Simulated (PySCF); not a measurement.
Cl6Ga2, singlet, at a GFN2-xTB geometry (such geometries of metal compounds can be far from the true shape). Base run: PBE0/STO-3G (PySCF).

Geometry (Å):
```xyz
8

Ga     1.6236     0.0001     0.0022
Ga    -1.6236    -0.0001    -0.0022
Cl    -0.0001     1.6416     0.0031
Cl     2.5765    -0.0033     1.8533
Cl     2.5815     0.0036    -1.8464
Cl     0.0001    -1.6416    -0.0031
Cl    -2.5815    -0.0036     1.8464
Cl    -2.5765     0.0033    -1.8533
```
All else is at PySCF's defaults.

The base run was repeated with changes; each row names its change, and settings that it needs were set with it.

```tsv
change	basis functions	E (Eh)	HOMO (eV)	HOMO-LUMO gap (eV)	outcome
base	90	-6534.74871	-4.44	4.68	converged
basis = x2c-SVPall; relativity = none	172	-6593.32809	-9.44	8.10	converged
basis = cc-pVDZ-DK; relativity = spin-free X2C	162	-6656.24637	-9.48	7.61	converged
basis = ANO-RCC-VDZP; relativity = none	-	-	-	-	cut at the time limit
basis = ANO-RCC-VDZP; relativity = spin-free X2C	162	-6656.50194	-9.67	7.46	converged
basis = x2c-SVPall; relativity = spin-free X2C	172	-6654.76712	-9.41	7.73	converged
basis = ANO-RCC-VDZP; relativity = spin-free X2C; nucleus = Gaussian (with nucmod='G')	-	-	-	-	cut at the time limit
basis = x2c-SVPall; relativity = spin-free X2C; nucleus = Gaussian (with nucmod='G')	172	-6654.74736	-9.41	7.73	converged
```

Total energies compare only within one method and basis.

Basis sets contracted for a relativistic Hamiltonian are a mismatch without it, so the rows without relativity aren't non-relativistic limits. No row has spin-orbit coupling; sets with core potentials leave out the core electrons.
